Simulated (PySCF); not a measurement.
Run record: geometry optimisation, `C=[CH][AlH2-][SbH3+]`.

Method: PBE0-D3(BJ)/def2-SVP geometry optimisation, gas phase, def2 core potentials past Kr (PySCF 2.14.0). Start geometry: GFN2-xTB. The input is one job of a driver script: a line of settings, then coordinates in Å.

Input:
```
{"job": {"xc": "PBE0", "basis": "def2-SVP", "d3": "d3bj", "grid": 1, "maxiter": 30, "shake": 0.01, "kind": "geom"}, "charge": 0, "multiplicity": 1}
C      1.966740     0.553000     0.162420
C      1.606170    -0.662700     0.537990
Al     0.050290    -1.466810    -0.439090
Sb    -1.701530     0.617110    -0.011540
H      2.801390     1.120370     0.517310
H      1.346810     1.113820    -0.587300
H      2.282490    -1.124600     1.277020
H      0.002180    -1.289950    -1.996220
H     -0.855170    -2.569330     0.198740
H     -1.607040     2.241690     0.418260
H     -2.914390     0.423860     1.187410
H     -2.938250     1.015280    -1.097520
```

What does the run print?

```
step   0  E = -563.27829223  max force = 0.024378
step   1  E = -563.28586052  max force = 0.013990
step   2  E = -563.28743884  max force = 0.005850
step   3  E = -563.28808080  max force = 0.002924
step   4  E = -563.28835497  max force = 0.001939
step   5  E = -563.28856129  max force = 0.001494
step   6  E = -563.28886477  max force = 0.003101
step   7  E = -563.28925008  max force = 0.003286
step   8  E = -563.28970054  max force = 0.003633
step   9  E = -563.29011912  max force = 0.002617
step  10  E = -563.29035853  max force = 0.001341
step  11  E = -563.29044620  max force = 0.001027
step  12  E = -563.29054426  max force = 0.000746
step  13  E = -563.29063336  max force = 0.000818
step  14  E = -563.29073170  max force = 0.000909
step  15  E = -563.29078776  max force = 0.000829
step  16  E = -563.29081015  max force = 0.000486
step  17  E = -563.29082811  max force = 0.000237
step  18  E = -563.29083892  max force = 0.000343
optimisation converged
```

Energies in Eh; «max force» is the largest Cartesian gradient component in Eh/bohr.

Give the first gradient maximum in eV/Å.

With 1 Eh/bohr = 51.422 eV/Å, 1.254 eV/Å.

Main results: final energy -563.29084 Eh after 18 steps; dipole 3.00 D.

Where do the atoms end?

0.642 Å rms from the input after alignment:
```
atom  x, y, z in Å
C1     2.2741    0.4308    0.0579
C2     1.3981   -0.4861    0.5004
Al3    0.0364   -1.2866   -0.6731
Sb4   -2.0215    0.5274    0.1469
H5     3.0510    0.8736    0.6961
H6     2.2638    0.7864   -0.9810
H7     1.4985   -0.7781    1.5571
H8     0.0572   -0.8406   -2.2096
H9    -0.7153   -2.6262   -0.2289
H10   -1.7552    2.1913   -0.0742
H11   -2.4203    0.6453    1.7960
H12   -3.6270    0.5342   -0.4203
```

Hardware: an Intel Xeon Platinum 8488C with one thread, no GPU, on a shared host. Cost: 91 s wall, 0.47 GiB resident at most.
Labels such as C1 count atoms from 1, the log's own numbers from 0.
